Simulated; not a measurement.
`F[CH]([AlH2])[SiH2][SiH3]` and `FC(F)[SiH2][SiH3]` differ in one atom or group.

PBE0-D4/def2-TZVP geometries, multiplicity 1. Each molecule was computed in one conformer, which needn't be the lowest.

```tsv
property	`F[CH]([AlH2])[SiH2][SiH3]`
HOMO–LUMO gap (PBE/def2-TZVPP) / eV	3.84
size of the dipole moment (ωB97M-V/def2-TZVPP) / D	1.31
HOMO–LUMO gap (PBE0/def2-TZVPP) / eV	5.93
size of the dipole moment (B3LYP/def2-TZVPP) / D	1.31
HOMO–LUMO gap (B3LYP/def2-TZVPP) / eV	5.50
LUMO energy (ωB97M-V/def2-TZVPP) / eV	-0.16
```

Give the same properties after the change, and the shifts. (Estimate.)

Computed: 
| property | `FC(F)[SiH2][SiH3]` | shift |
| --- | --- | --- |
| HOMO–LUMO gap (PBE/def2-TZVPP) / eV | 5.96 | 2.12 |
| size of the dipole moment (ωB97M-V/def2-TZVPP) / D | 1.69 | 0.38 |
| HOMO–LUMO gap (PBE0/def2-TZVPP) / eV | 8.16 | 2.23 |
| size of the dipole moment (B3LYP/def2-TZVPP) / D | 1.69 | 0.38 |
| HOMO–LUMO gap (B3LYP/def2-TZVPP) / eV | 7.79 | 2.29 |
| LUMO energy (ωB97M-V/def2-TZVPP) / eV | 1.50 | 1.66 |

With PBE0 the HOMO falls by 0.72 eV and the LUMO rises by 1.52 eV, so the gap widens by about 2.24 eV. PBE moves the HOMO by -0.67 eV and ωB97M-V by -0.65 eV. Dipoles are sizes alone; their direction can turn.

B3LYP here is the variant with VWN-RPA as its local correlation; programs differ in this.

Positive LUMOs are unbound, so they and the gaps depend on the basis.

Wall times of runs on species here (11 to 13 atoms): PBE0-D4/def2-TZVPP single point (2 runs), 3.4 to 4.1 s each; wB97M-V/def2-TZVPP single point (2 runs), 12 to 15 s each; PBE0-D4/def2-TZVP relaxation (2 runs), 26 to 54 s each. They ran on 4 threads of Arm Neoverse V1 or Arm Neoverse V2. The hosts were shared with other jobs. The program was a development build.
